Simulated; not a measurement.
Relaxation of H8O3Si3 (intended: SMILES O[SiH2][Si](O)(O)[SiH3]; force-field geometry of the drawing). Method: PBE0/def2-TZVP, restricted as run.

Input:
```yaml
crystal:
  periodic: [false, false, false]
  atoms:
    - { symbol: O, position_ang: [1.1188, -1.8637, -1.5529] }
    - { symbol: Si, position_ang: [1.642, -0.4822, -0.6795] }
    - { symbol: Si, position_ang: [-0.1333, 0.7149, -0.0459] }
    - { symbol: O, position_ang: [-0.9909, 1.2389, -1.437] }
    - { symbol: O, position_ang: [0.3834, 2.0793, 0.8589] }
    - { symbol: Si, position_ang: [-1.461, -0.5659, 1.2129] }
    - { symbol: H, position_ang: [0.6646, -1.4967, -2.3527] }
    - { symbol: H, position_ang: [2.5107, 0.3427, -1.5323] }
    - { symbol: H, position_ang: [2.3857, -0.9108, 0.514] }
    - { symbol: H, position_ang: [-1.7387, 1.7819, -1.0812] }
    - { symbol: H, position_ang: [0.8646, 1.6986, 1.6363] }
    - { symbol: H, position_ang: [-0.7189, -1.0119, 2.4013] }
    - { symbol: H, position_ang: [-1.8879, -1.7358, 0.4314] }
    - { symbol: H, position_ang: [-2.6389, 0.2106, 1.6266] }
basis:
  gaussian: { orbitals: def2-TZVP }
hamiltonian:
  xc: pbe0
magnetization:
  spin_polarized: false
relax:
  f_tol: 0.004
  max_steps: 150
  escape_saddle: false
```

Output:

```
[...]
relax step  32: F+E_penalty+E_count = -29894.83324108 eV  Δ(F+E_penalty+E_count) = -1.967e-4 eV  max|allowed force component| = 7.936e-2 eV/Å  Δτ_max = 0.0095 Å  (32 SCF iters, accepted)
these checks for a lower state are left out or cut short: starts, cluster_reference, orbital_swaps, neighbouring_geometries, increment
integrals: 0.23 GiB planned
1609 factors; their error is unknown
mean field: 1.83 GiB planned
mean field -29894.83347249 eV, -1098.6148666681 hartree, gradient 1.5e-5 eV, S^2 0.000000; 0 other end points of the search recorded, 0 dependent functions left out
the calculation of the forces begins
reference -29894.83351253 eV, -1098.6148681394 hartree; 37, 37 occupied and 215, 215 virtual orbitals, 1609 factors
relax step  33: F+E_penalty+E_count = -29894.83347249 eV  Δ(F+E_penalty+E_count) = -2.314e-4 eV  max|allowed force component| = 3.250e-2 eV/Å  Δτ_max = 0.0195 Å  (31 SCF iters, accepted)
these checks for a lower state are left out or cut short: starts, cluster_reference, orbital_swaps, neighbouring_geometries, increment
integrals: 0.23 GiB planned
1609 factors; their error is unknown
mean field: 1.83 GiB planned
mean field -29894.83358849 eV, -1098.6148709311 hartree, gradient 1.5e-5 eV, S^2 0.000000; 0 other end points of the search recorded, 0 dependent functions left out
the calculation of the forces begins
reference -29894.83362849 eV, -1098.6148724010 hartree; 37, 37 occupied and 215, 215 virtual orbitals, 1609 factors
relax step  34: F+E_penalty+E_count = -29894.83358849 eV  Δ(F+E_penalty+E_count) = -1.160e-4 eV  max|allowed force component| = 1.798e-2 eV/Å  Δτ_max = 0.0235 Å  (31 SCF iters, accepted)
these checks for a lower state are left out or cut short: starts, cluster_reference, orbital_swaps, neighbouring_geometries, increment
integrals: 0.23 GiB planned
1609 factors; their error is unknown
mean field: 1.83 GiB planned
mean field evaluation 256: about -29894.8336 eV, gradient 4.3e-3 eV
mean field -29894.83364259 eV, -1098.6148729192 hartree, gradient 1.4e-5 eV, S^2 0.000000; 0 other end points of the search recorded, 0 dependent functions left out
the calculation of the forces begins
reference -29894.83368254 eV, -1098.6148743871 hartree; 37, 37 occupied and 215, 215 virtual orbitals, 1609 factors
relax step  35: F+E_penalty+E_count = -29894.83364259 eV  Δ(F+E_penalty+E_count) = -5.410e-5 eV  max|allowed force component| = 2.530e-2 eV/Å  Δτ_max = 0.0269 Å  (31 SCF iters, accepted)
these checks for a lower state are left out or cut short: starts, cluster_reference, orbital_swaps, neighbouring_geometries, increment
integrals: 0.23 GiB planned
1609 factors; their error is unknown
mean field: 1.83 GiB planned
mean field -29894.83366777 eV, -1098.6148738445 hartree, gradient 1.4e-5 eV, S^2 0.000000; 0 other end points of the search recorded, 0 dependent functions left out
the calculation of the forces begins
reference -29894.83370770 eV, -1098.6148753118 hartree; 37, 37 occupied and 215, 215 virtual orbitals, 1609 factors
relax step  36: F+E_penalty+E_count = -29894.83366777 eV  Δ(F+E_penalty+E_count) = -2.518e-5 eV  max|allowed force component| = 2.034e-2 eV/Å  Δτ_max = 0.0093 Å  (31 SCF iters, accepted)
these checks for a lower state are left out or cut short: starts, cluster_reference, orbital_swaps, neighbouring_geometries, increment
integrals: 0.23 GiB planned
1609 factors; their error is unknown
mean field: 1.83 GiB planned
mean field -29894.83368712 eV, -1098.6148745556 hartree, gradient 1.4e-5 eV, S^2 0.000000; 0 other end points of the search recorded, 0 dependent functions left out
the calculation of the forces begins
reference -29894.83372704 eV, -1098.6148760227 hartree; 37, 37 occupied and 215, 215 virtual orbitals, 1609 factors
relax step  37: F+E_penalty+E_count = -29894.83368712 eV  Δ(F+E_penalty+E_count) = -1.935e-5 eV  max|allowed force component| = 1.033e-2 eV/Å  Δτ_max = 0.0055 Å  (32 SCF iters, accepted)
these checks for a lower state are left out or cut short: starts, cluster_reference, orbital_swaps, neighbouring_geometries, increment
integrals: 0.23 GiB planned
1609 factors; their error is unknown
mean field: 1.83 GiB planned
mean field -29894.83370180 eV, -1098.6148750951 hartree, gradient 1.4e-5 eV, S^2 0.000000; 0 other end points of the search recorded, 0 dependent functions left out
the calculation of the forces begins
reference -29894.83374170 eV, -1098.6148765615 hartree; 37, 37 occupied and 215, 215 virtual orbitals, 1609 factors
relax step  38: F+E_penalty+E_count = -29894.83370180 eV  Δ(F+E_penalty+E_count) = -1.468e-5 eV  max|allowed force component| = 6.501e-3 eV/Å  Δτ_max = 0.0090 Å  (33 SCF iters, accepted)
these checks for a lower state are left out or cut short: starts, cluster_reference, orbital_swaps, neighbouring_geometries, increment
integrals: 0.23 GiB planned
1609 factors; their error is unknown
mean field: 1.83 GiB planned
mean field -29894.83370702 eV, -1098.6148752868 hartree, gradient 1.4e-5 eV, S^2 0.000000; 0 other end points of the search recorded, 0 dependent functions left out
the calculation of the forces begins
reference -29894.83374691 eV, -1098.6148767529 hartree; 37, 37 occupied and 215, 215 virtual orbitals, 1609 factors
relax step  39: F+E_penalty+E_count = -29894.83370702 eV  Δ(F+E_penalty+E_count) = -5.218e-6 eV  max|allowed force component| = 7.564e-3 eV/Å  Δτ_max = 0.0070 Å  (33 SCF iters, accepted)
these checks for a lower state are left out or cut short: starts, cluster_reference, orbital_swaps, neighbouring_geometries, increment
integrals: 0.23 GiB planned
1609 factors; their error is unknown
mean field: 1.83 GiB planned
mean field evaluation 288: about -29894.8337 eV, gradient 7.3e-2 eV
mean field -29894.83371062 eV, -1098.6148754191 hartree, gradient 1.5e-5 eV, S^2 0.000000; 0 other end points of the search recorded, 0 dependent functions left out
the calculation of the forces begins
reference -29894.83375051 eV, -1098.6148768851 hartree; 37, 37 occupied and 215, 215 virtual orbitals, 1609 factors
relax step  40: F+E_penalty+E_count = -29894.83371062 eV  Δ(F+E_penalty+E_count) = -3.599e-6 eV  max|allowed force component| = 5.357e-3 eV/Å  Δτ_max = 0.0015 Å  (24 SCF iters, accepted)
these checks for a lower state are left out or cut short: starts, cluster_reference, orbital_swaps, neighbouring_geometries, increment
integrals: 0.23 GiB planned
1609 factors; their error is unknown
mean field: 1.83 GiB planned
mean field -29894.83371495 eV, -1098.6148755783 hartree, gradient 2.5e-5 eV, S^2 0.000000; 0 other end points of the search recorded, 0 dependent functions left out
the calculation of the forces begins
reference -29894.83375484 eV, -1098.6148770441 hartree; 37, 37 occupied and 215, 215 virtual orbitals, 1609 factors
relax step  41: F+E_penalty+E_count = -29894.83371495 eV  Δ(F+E_penalty+E_count) = -4.332e-6 eV  max|allowed force component| = 2.253e-3 eV/Å  Δτ_max = 0.0043 Å  (23 SCF iters, accepted)
integrals: 0.23 GiB planned
1609 factors; their error is unknown
mean field: 1.83 GiB planned
mean field -29894.83371495 eV, -1098.6148755783 hartree, gradient 3.0e-5 eV, S^2 0.000000; 1 other end points of the search recorded, 0 dependent functions left out
the calculation of the forces begins
reference -29894.83375484 eV, -1098.6148770441 hartree; 37, 37 occupied and 215, 215 virtual orbitals, 1609 factors
Total energy: -29894.83375484 eV, -1098.6148770441 hartree
Atom 0 at     1.326444    -1.289949    -2.250920 Å, force     0.000698    -0.000372     0.000283 eV/Å
Atom 1 at     1.805176    -0.640778    -0.806937 Å, force    -0.002163     0.000641    -0.002253 eV/Å
Atom 2 at    -0.022669     0.573756     0.041166 Å, force     0.000192     0.002105     0.002123 eV/Å
Atom 3 at    -0.841700     0.884333    -1.372036 Å, force    -0.000656     0.000712    -0.001649 eV/Å
Atom 4 at     0.551691     1.941836     0.769021 Å, force    -0.001917    -0.001403     0.001421 eV/Å
Atom 5 at    -1.473386    -0.531864     1.537758 Å, force     0.000451     0.001064     0.000640 eV/Å
Atom 6 at     0.632561    -0.798448    -2.697396 Å, force     0.000519     0.000192     0.001175 eV/Å
Atom 7 at     2.986608     0.254127    -0.965753 Å, force     0.001066     0.000405    -0.000250 eV/Å
Atom 8 at     2.200637    -1.765826     0.080079 Å, force     0.000026    -0.000482     0.000227 eV/Å
Atom 9 at    -1.725482     1.253735    -1.332560 Å, force     0.000701    -0.000783     0.000318 eV/Å
Atom 10 at    -0.018153     2.415500     1.376701 Å, force     0.001628    -0.001169    -0.002067 eV/Å
Atom 11 at    -0.779029    -0.866188     2.811054 Å, force    -0.000454    -0.000057     0.000293 eV/Å
Atom 12 at    -2.011460    -1.783932     0.940811 Å, force    -0.000087    -0.000622    -0.000177 eV/Å
Atom 13 at    -2.631039     0.353597     1.868913 Å, force    -0.000005    -0.000231    -0.000082 eV/Å
Dipole moment:    -0.564738     0.377671     0.205799 e Å
```

Vibrations at the relaxed geometry, end of the output:

```
Atom 6 at     0.632561    -0.798448    -2.697395 Å, force     0.000506     0.000199     0.001190 eV/Å
Atom 7 at     2.986608     0.254127    -0.965753 Å, force     0.001084     0.000427    -0.000251 eV/Å
Atom 8 at     2.200638    -1.765826     0.080079 Å, force     0.000038    -0.000501     0.000223 eV/Å
Atom 9 at    -1.725482     1.253735    -1.332560 Å, force     0.000702    -0.000788     0.000354 eV/Å
Atom 10 at    -0.018153     2.415500     1.376701 Å, force     0.001579    -0.001185    -0.002100 eV/Å
Atom 11 at    -0.779029    -0.866187     2.811054 Å, force    -0.000475    -0.000065     0.000295 eV/Å
Atom 12 at    -2.011461    -1.783932     0.940811 Å, force    -0.000064    -0.000608    -0.000149 eV/Å
Atom 13 at    -2.631039     0.353597     1.868913 Å, force    -0.000079    -0.000306    -0.000029 eV/Å
Dipole moment:    -0.564738     0.377660     0.205800 e Å
Vibrations: 21.77 67.62 84.82 94.18 134.17 186.80 208.70 251.72 279.12 303.85 320.49 387.50 423.76 502.02 531.18 539.56 719.47 782.83 797.87 809.62 852.62 881.99 901.00 906.40 936.56 939.19 950.10 961.98 2183.51 2197.84 2216.94 2224.55 2225.93 3889.21 3905.78 3913.42 cm⁻¹, zero-point energy 2.326818 eV
```

Outcome: the intended bonds are there; minimum. Another start of this set ends 0.99 kcal/mol lower at this level (same bonds; that end against this one: another conformation, O–Si–Si–Si torsions 134° against 94°; C1). Bonds are judged by distance (1.2 times the sum of covalent radii, 1.32 for bridging hydrogen, 1.5 where pieces are held stiffly; atoms across a flat four-ring of two O, N, S or halogen bridges, and doubly bridged s-block atoms, are not joined).
